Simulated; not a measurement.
Compare A (`BBC[SiH3]`) with its isomer B (`BB[SiH2]C`).

Calculated with an electronic-structure code (gas phase, PBE0-D4/def2-TZVP geometries, no zero-point term in ΔE). CCSD(T)/CBS adds triple-zeta CCSD(T) − MP2 to the extrapolated MP2 energy (def2 sets, frozen cores). DFT in def2-TZVPP. B3LYP here is the variant with VWN-RPA as its local correlation; programs differ in this. Each species was taken in one conformer, which may not be the lowest.

A:

```xyz
12

B    -0.711    2.019   -0.470
B    -1.000    0.467   -0.018
C    -0.314   -0.823   -0.522
Si    1.171   -1.128    0.611
H     0.134    2.698    0.047
H    -1.381    2.569   -1.301
H    -1.809    0.342    0.872
H     0.108   -0.768   -1.530
H    -0.930   -1.721   -0.425
H     0.754   -1.181    2.036
H     1.800   -2.426    0.251
H     2.178   -0.047    0.449
```

B:

Z-matrix (Å, degrees):
```
Si
B 1 2.029
C 1 1.879 2 111.8
H 1 1.495 2 105.0 3 -119.8
H 1 1.491 2 113.2 3 124.1
B 2 1.605 1 115.0 3 -130.7
H 2 1.197 1 115.2 3 49.4
H 3 1.092 1 110.6 2 -57.1
H 3 1.092 1 110.9 2 62.9
H 3 1.092 1 110.5 2 -177.4
H 6 1.201 2 122.8 1 -84.9
H 6 1.202 2 120.8 1 88.0
```

Problem. Which is lower in electronic energy at CCSD(T)/CBS, and by how much? (Best estimate.)

Solution. Computed: A, by 22.0 kJ/mol.

Problem. Give E(B) − E(A) in kJ/mol with B3LYP, LDA (SPW92), PBE0-D4, B3LYP-D4, HF/def2-TZVPP, CCSD(T)/def2-TZVPP, CCSD(T)/def2-SVP. (Estimate.)

Solution. Computed: B3LYP 17.3, LDA (SPW92) 14.0, PBE0-D4 15.8, B3LYP-D4 18.8, HF/def2-TZVPP 27.5, CCSD(T)/def2-TZVPP 22.7, CCSD(T)/def2-SVP 27.5. None reverses the order clearly.

Problem. Does the order hold for the free energy at 298.15 K (harmonic terms from PBE0-D4)? (An estimate is asked.)

Solution. Computed: Yes: G(B) − G(A) = +22.7 kJ/mol, for one conformer each. Modes under 60 cm⁻¹, often nearly free rotors, make the harmonic entropy too high.

Largest T1 diagnostic: 0.013.

Leaving LDA and LC-ωPBE aside and taking each functional with its dispersion term where it has one, the values, not all of them listed here, spread over 12.7 kJ/mol, from PBE-D4 to ωB97M-V. LDA lies +4.1 kJ/mol from PBE without D4. From r2SCAN to r2SCAN0 (25 % exact exchange), in def2-TZVPP and without D4, E(B) − E(A) moves by +3.8 kJ/mol.

Wall times of runs on species here (12 atoms): PBE-D4/def2-TZVPP single point (2 runs), 4 to 4.3 s each; PBE0-D4/def2-TZVPP single point (2 runs), 4.3 s each; B3LYP-D4/def2-TZVPP single point (2 runs), 7.5 s each; B97M-V/def2-TZVPP single point (2 runs), 15 to 16 s each; PBE0-D4/def2-TZVP relaxation (2 runs), 43 s to 1.8 min each; CCSD(T)/def2-TZVPP single point (2 runs), 9.7 to 10 min each. They ran on 2 threads of Arm Neoverse V1. The hosts were shared, so the times are rough. The program was a development build.
